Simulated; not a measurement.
Reactions of `C=C=CCF`.

Calculated with an electronic-structure code (gas phase, PBE0-D4/def2-TZVP geometries, no zero-point term in ΔE). CBS: MP2 limit from def2 TZ/QZ plus the TZ coupled-cluster correction, frozen cores. This one scheme is used for every species. DFT in def2-TZVPP. def2 core potentials past Kr. For Ge, Sn outer-core shells are correlated without core-valence functions, which leaves a few kJ/mol of doubt a bond. Scalar relativity is left out up to krypton. Each species was taken in one conformer, which may not be the lowest.

| reaction | PBE0-D4 (kJ/mol) | MP2/CBS(def2) (kJ/mol) | PBE-D4 (kJ/mol) | ωB97M-V (kJ/mol) | CCSD(T)/CBS(def2) (kJ/mol) |
| --- | --- | --- | --- | --- | --- |
| `C=C=CCF` + H₂O → `C=C=CO` + `CF` | 52 | 66 | 47 | 54 | 60 |
| `C=C=CCF` + H₂S → `C=C=CS` + `CF` | 20 | 19 | 17 | 26 | 23 |
| `C=C=CCF` → `CC1=CC1F` | 24 | 21 | 30 | 33 | 37 |
| `C=C=CCF` + GeH₄ → `C=C=C[CH2][GeH3]` + H–F | -65 | -91 | -61 | -59 | -76 |
| `C=C=CCF` → `CC1=C(F)C1` | 71 | 74 | 74 | 85 | 89 |
| `C=C=CCF` + H₂O → `C=C=CCO` + H–F | 1 | -4 | 2 | 4 | 0 |
| `C=C=CCF` + `[SiH3][SnH3]` → `F[CH2][SnH2][SiH3]` + `C=C=C` | 15 | 7 | 11 | 13 | 8 |
| `C=C=CCF` + `[NH2][AlH2]` → `FC[NH][AlH2]` + `C=C=C` | 9 | 14 | 8 | 9 | 12 |

Largest T1 diagnostic: 0.013, for `[SiH3][SnH3]`.

Wall times of runs on species here: PBE0-D4/def2-TZVP vibrational analysis (15 runs), 0.8 s to 3.1 min each. They ran on 2 to 4 threads of Arm Neoverse V1 or Arm Neoverse V2 (where recorded). Some shared hosts; development build.
